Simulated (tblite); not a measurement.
Input of a run (GFN2-xTB geometry optimisation, gas phase (tblite 0.8.0)), started from a force field or distance geometry:
```
{"job": {"kind": "relax", "xc": "GFN2-xTB", "basis": "xTB"}, "charge": 0, "multiplicity": 2}
C     -1.608800     1.303700     0.747900
C     -0.915300     0.330500     0.152700
C     -1.563100    -0.786800    -0.577300
C      0.569100     0.386200     0.268400
C      1.140700    -0.902100     0.857600
C      2.531200    -0.860600     0.275400
N      2.568300    -0.107600    -0.739800
C      1.300000     0.464600    -1.022700
H     -1.049900     2.082400     1.277300
H     -2.692300     1.335100     0.713600
H     -0.916900    -1.140800    -1.375000
H     -2.568500    -0.501000    -0.990900
H     -1.700000    -1.628600     0.151800
H      0.868700     1.226500     0.926800
H      1.251100    -0.766800     1.939500
H      0.584400    -1.788900     0.549200
H      1.375200     1.523800    -1.349300
H      0.817500    -0.163300    -1.816900
```

Output (eV, eV/Å):
```
step      E/eV     max force
  0    -621.93575    2.621
  1    -622.12492    2.874
  2    -622.21187    0.964
  3    -622.25994    0.647
  4    -622.30714    0.550
  5    -622.32456    0.482
  6    -622.34054    0.380
  7    -622.35197    0.203
  8    -622.35850    0.155
  9    -622.36324    0.151
 10    -622.36667    0.167
 11    -622.37063    0.172
 12    -622.37482    0.164
 13    -622.37833    0.131
 14    -622.38058    0.108
 15    -622.38227    0.111
 16    -622.38398    0.102
 17    -622.38568    0.105
 18    -622.38725    0.087
 19    -622.38888    0.113
 20    -622.39078    0.119
 21    -622.39284    0.112
 22    -622.39473    0.099
 23    -622.39641    0.085
 24    -622.39822    0.126
 25    -622.40036    0.151
 26    -622.40237    0.124
 27    -622.40386    0.102
 28    -622.40517    0.101
 29    -622.40683    0.115
 30    -622.40928    0.149
 31    -622.41235    0.151
 32    -622.41543    0.122
 33    -622.41824    0.109
 34    -622.42099    0.119
 35    -622.42400    0.126
 36    -622.42690    0.145
 37    -622.42019    0.350
 38    -622.43001    0.100
 39    -622.43110    0.086
 40    -622.43381    0.124
 41    -622.43481    0.089
 42    -622.43695    0.075
 43    -622.43777    0.065
 44    -622.43875    0.063
 45    -622.43961    0.072
 46    -622.44037    0.073
 47    -622.44054    0.096
 48    -622.44126    0.065
 49    -622.44173    0.065
 50    -622.44260    0.073
 51    -622.44336    0.070
 52    -622.44419    0.072
 53    -622.44498    0.052
 54    -622.44557    0.039
 55    -622.44577    0.048
 56    -622.44596    0.041
 57    -622.44611    0.032
 58    -622.44639    0.030
 59    -622.44655    0.032
 60    -622.44674    0.028
 61    -622.44688    0.027
 62    -622.44699    0.021
 63    -622.44708    0.024
 64    -622.44716    0.017
 65    -622.44723    0.016
 66    -622.44731    0.017
 67    -622.44737    0.017
 68    -622.44743    0.017
 69    -622.44750    0.017
 70    -622.44759    0.016
 71    -622.44768    0.015
 72    -622.44775    0.017
 73    -622.44781    0.019
 74    -622.44788    0.018
 75    -622.44795    0.016
 76    -622.44801    0.016
 77    -622.44806    0.016
 78    -622.44811    0.017
 79    -622.44817    0.018
 80    -622.44824    0.019
 81    -622.44830    0.018
 82    -622.44835    0.014
 83    -622.44839    0.012
 84    -622.44843    0.014
 85    -622.44848    0.020
 86    -622.44853    0.019
 87    -622.44860    0.023
 88    -622.44868    0.026
 89    -622.44881    0.031
 90    -622.44899    0.040
 91    -622.44920    0.040
 92    -622.44938    0.029
 93    -622.44950    0.024
 94    -622.44959    0.021
 95    -622.44965    0.021
 96    -622.44971    0.019
 97    -622.44975    0.008
```

Task: Summarise the run.

Result: The energy falls by 0.514 eV over 97 L-BFGS steps, the largest force on an atom goes from 2.62 to 0.008 eV/Å, and the atoms move by 0.435 Å rms after alignment. The bond that changes most is C4–C8 (ends: carbon bonded to 3 C and H; carbon bonded to C, N and 2 H), which lengthens by 0.084 Å. Bonds longer at the end by more than 0.005 Å: 5 of 18; shorter: 11. Among the angles that change most is C5–C6–N7, from 110.7° to 118.9°. Among the dihedrals that turn most is H14–C4–C8–H18, from -163° to -119°. The energy rose by more than 1e-5 eV at step 37. The first step brought 37 % of the lowering.

Task: What are the final bond lengths?

Result: C1=C2 1.326 Å, C2–C3 1.502 Å, C2–C4 1.500 Å, C4–C5 1.565 Å, C5–C6 1.483 Å, C6=N7 1.232 Å, N7–C8 1.456 Å, C4–C8 1.569 Å, C1–H9 1.077 Å, C1–H10 1.077 Å, C3–H11 1.087 Å, C3–H12 1.087 Å, C3–H13 1.091 Å, C4–H14 1.092 Å, C5–H15 1.090 Å, C5–H16 1.088 Å, C8–H17 1.091 Å, C8–H18 1.091 Å. Numbering counts from 1 in the input's order; the species is `C=C(C)[C@H]1C[C]=NC1` [radical].

The run took 0.49 s on an Arm Neoverse V2 with one thread, shared host with 96 logical CPUs at a one-minute load of 60.

Its GFN2-xTB frequencies are all real (lowest 55 cm⁻¹). 3 starts were optimised and ended at 0.00, 0.27 and 1.53 kcal/mol (GFN2-xTB); the lowest of these is shown.

One conformer stands for the species.

The numbers are calculated, not measured.
